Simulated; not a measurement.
Total energies of [CoH(CN)5]3- (C₅HCoN₅³⁻) from the program at PBE-D4/def2-TZVPD, gas phase (1 Eh = 27.2114 eV = 2625.5 kJ/mol). The reference geometry is relaxed at PBE-D4/def2-SVP.

Cartesian coordinates in Å:
```
Co -0.015 -0.138 0.034
H -0.169 -1.593 0.391
C 0.186 1.758 -0.431
N 0.308 2.906 -0.713
C -0.645 0.192 1.804
N -1.041 0.358 2.913
C 0.582 -0.788 -1.658
N 0.948 -1.230 -2.700
C -1.820 -0.266 -0.570
N -2.946 -0.384 -0.935
C 1.757 -0.329 0.716
N 2.854 -0.486 1.149
```

```
            state                                     geometry  energy (Eh)
charge -3 singlet                                    reference  -1847.00576
charge -3 triplet  relaxed at PBE-D4/def2-SVP, loosely relaxed  -1847.04843
charge -3 quintet                   relaxed at PBE-D4/def2-SVP  -1846.84820
```

A multiply charged anion in the gas phase is held together partly by the finite basis.

Question: Which of the charge -3 states is lowest, and how far above it are the others?

Answer: The triplet. singlet: -1847.00576 − (-1847.04843) = 0.04267 Eh = 112.0 kJ/mol; quintet: -1846.84820 − (-1847.04843) = 0.20023 Eh = 525.7 kJ/mol. The triplet has fallen apart, so its energy is that of loose fragments and no spin gap. The triplet differs in its bonds from the reference.

A triplet lies near this restricted singlet, and broken spin symmetry wasn't tried. At PBE-D4/def2-TZVPD the highest occupied level of the charge -3 singlet lies above zero (up to 5.69 eV). The electron is either unbound and held by the finite basis, or the level is raised by self-interaction error. At PBE-D4/def2-TZVPD the highest occupied level of the charge -3 triplet lies above zero (up to 2.89 eV). It is a level of β spin, whose loss leaves a quartet; that state wasn't run at this geometry and level. The electron is either unbound and held by the finite basis, or the level is raised by self-interaction error. At PBE-D4/def2-TZVPD the highest occupied level of the charge -3 quintet lies above zero (up to 6.22 eV). It is a level of α spin, whose loss leaves a quartet; that state wasn't run at this geometry and level. The electron is either unbound and held by the finite basis, or the level is raised by self-interaction error. The geometry of the charge -3 triplet is only loosely relaxed.

Run times: 3 timed runs behind this (PBE-D4/def2-TZVPD single point; inputs of 12 atoms) took 9 to 14 s of wall time each, on 6 threads of Intel Xeon at 2.7 GHz. Launch command: `dft run in.yaml --threads 6 --pin off --events-out ev --progress --plain --max-ram 7833MiB`. The hosts were shared, and the program was a development build.
